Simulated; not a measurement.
A set of 12 reactions (hydrogenolysis), with CCSD(T)/CBS values in kJ/mol:

```
                                          reaction     ΔE
           `BB(N)C[SiH3]` + H₂ → `BBC[SiH3]` + NH₃   95.1
   `N[SiH2]/N=C(/N)F` + H₂ → `N/C=N/[SiH2]N` + H–F  -57.0
           `COC(C)(OC)OC` + H₂ → `COC(OC)OC` + CH₄  -53.7
      `OP(O)[O][InH2]` + H₂ → `OPO` + `[OH][InH2]`  119.1
   `CC(C)[O][Mg][Cl]` + H₂ → `CC(C)[O][MgH]` + HCl  180.9
            `CO[SiH](C)N` + H₂ → `CO[SiH2]C` + NH₃   46.5
                 `OC(F)OCF` + H₂ → `COC(O)F` + H–F  -77.3
`[SiH3][Si]1(P)CC1` + H₂ → `[SiH3][SiH]1CC1` + PH₃    6.8
         `CN([SiH3])CN` + H₂ → `CN(C)[SiH3]` + NH₃  -76.5
               `BN(C=C)CC` + H₂ → `BN(C)C=C` + CH₄  -64.6
                 `CCCCCCBr` + H₂ → `CCCCBr` + `CC`  -57.2
                 `C=CCCCCC` + H₂ → `C=CCC` + `CCC`  -61.0
```

Calculated with an electronic-structure code (gas phase, PBE0-D4/def2-TZVP geometries, no zero-point term in ΔE). CCSD(T)/CBS adds triple-zeta CCSD(T) − MP2 to the extrapolated MP2 energy (def2 sets, frozen cores). This one scheme is used for every species. Double bonds are as drawn, so ΔE can hold a change between cis and trans. DFT in def2-TZVPP. B3LYP here is the variant with VWN-RPA as its local correlation; programs differ in this. Elements past krypton have def2 core potentials. For Br, In, Mg outer-core shells are correlated without core-valence functions, which leaves a few kJ/mol of doubt a bond. Scalar relativity is left out up to krypton. One conformer a species, not always the lowest. Close contacts that the SMILES don't draw, and that count in the energies: In···O 2.32 Å in `OP(O)[O][InH2]`.

Task: Give the mean, mean absolute and largest difference (level minus CCSD(T)/CBS, kJ/mol) for: r2SCAN-D4, PBE0-D4, B3LYP-D4, ωB97X-V, B2PLYP, r2SCAN, HF/def2-TZVPP, MP2/def2-TZVPP, CCSD/def2-TZVPP, CCSD(T)/def2-TZVPP, SCS-MP2/def2-QZVPP, HF/CBS(def2), MP2/CBS(def2), CCSD/CBS(def2). (Best estimate.)

Result: The calculation gave: 
| level | mean | mean absolute | largest |
| --- | --- | --- | --- |
| r2SCAN-D4 | 3.5 | 5.6 | 24.1 |
| PBE0-D4 | -1.3 | 5.6 | 12.2 |
| B3LYP-D4 | -1.2 | 6.0 | 15.0 |
| ωB97X-V | 0.4 | 5.6 | 18.8 |
| B2PLYP | -5.3 | 8.1 | -13.3 |
| r2SCAN | 1.6 | 6.1 | 23.7 |
| HF/def2-TZVPP | -17.1 | 19.4 | -34.3 |
| MP2/def2-TZVPP | 3.1 | 3.2 | 7.1 |
| CCSD/def2-TZVPP | -5.3 | 6.1 | -11.6 |
| CCSD(T)/def2-TZVPP | -1.1 | 3.1 | -8.6 |
| SCS-MP2/def2-QZVPP | -0.7 | 1.7 | -3.6 |
| HF/CBS(def2) | -17.1 | 19.1 | -34.6 |
| MP2/CBS(def2) | 4.2 | 5.4 | 11.4 |
| CCSD/CBS(def2) | -4.2 | 4.2 | -7.1 |

The largest T1 diagnostic in the set is 0.017, for `[OH][InH2]` (customary mark 0.02).

CCSD(T)/CBS is a level of theory with its own doubt, and the functionals carry their triple-zeta basis error, so these figures describe this set and don't rank the functionals.

Wall-clock times of runs on species here (2 to 21 atoms): PBE0-D4/def2-TZVPP single point (33 runs), 0.05 to 5.5 s each on 2 to 4 threads, plus one NVIDIA H100 GPU for 5 of the runs; CCSD(T)/def2-QZVPP single point (8 runs), 0.15 s to 4.8 min each on 2 threads, plus one NVIDIA H100 GPU for one of the runs; PBE0-D4/def2-TZVP relaxation (33 runs), 0.15 to 90 s each on 2 to 4 threads, plus one NVIDIA H100 GPU for 5 of the runs; PBE0-D4/def2-TZVP vibrational analysis (27 runs), 0.15 s to 5.8 min each on 2 to 4 threads, plus one NVIDIA H100 GPU for one of the runs. They ran on various AMD EPYC, Arm Neoverse and Intel Xeon processors (where recorded). Some hosts and some GPUs were shared with other jobs. The program was a development build.
